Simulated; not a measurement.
Q: The table gives one normalised radial function P(r) = r R(r) of Cf+ in [Hg] 5f10 6p5.5 7s1 6d0.5 (r in bohr). Calculated with a radial shooting solver on a logarithmic mesh with Libxc functionals: scalar-relativistic Kohn-Sham, BLYP, spin-polarised, spherical densities, point nucleus; open shells are filled with parallel spins first (spin-orbit coupling, left out, can overturn this in heavy ions).

r	P
0.0007057	0.0016
0.0009641	0.0026
0.001328	0.0043
0.001828	0.0071
0.002518	0.0117
0.00344	0.0188
0.004737	0.0301
0.006524	0.0474
0.008913	0.0716
0.01227	0.1041
0.0169	0.1403
0.02328	0.1674
0.0318	0.1615
0.04379	0.0921
0.06031	-0.0495
0.08239	-0.1969
0.1135	-0.2132
0.1563	0.0082
0.2152	0.2902
0.294	0.2364
0.4048	-0.2146
0.5575	-0.4745
0.7616	-0.0729
1.049	0.6211
1.444	0.9163
1.989	0.7013
2.718	0.3408
3.742	0.0997
5.154	0.0157
7.041	0.0012
9.696	0.0000

Which n and l does it have? It may be an empty orbital.

A: n = 6, l = 1: the number of nodes gives n - l - 1 = 4, the rise at small r (about r^(l+1), flatter next to the nucleus through relativity) gives l, and the extent must fit the shell. The curve is that of 6p down; the table hardly tells the two spins apart. 6p down: eigenvalue -30.605 eV, 4 radial nodes at r = 0.0546, 0.155, 0.353, 0.788 bohr, <r> = 1.66 bohr, 90 % of the charge inside 2.41 bohr.

Run time: the run behind this took 0.46 s on one thread (processor not recorded).
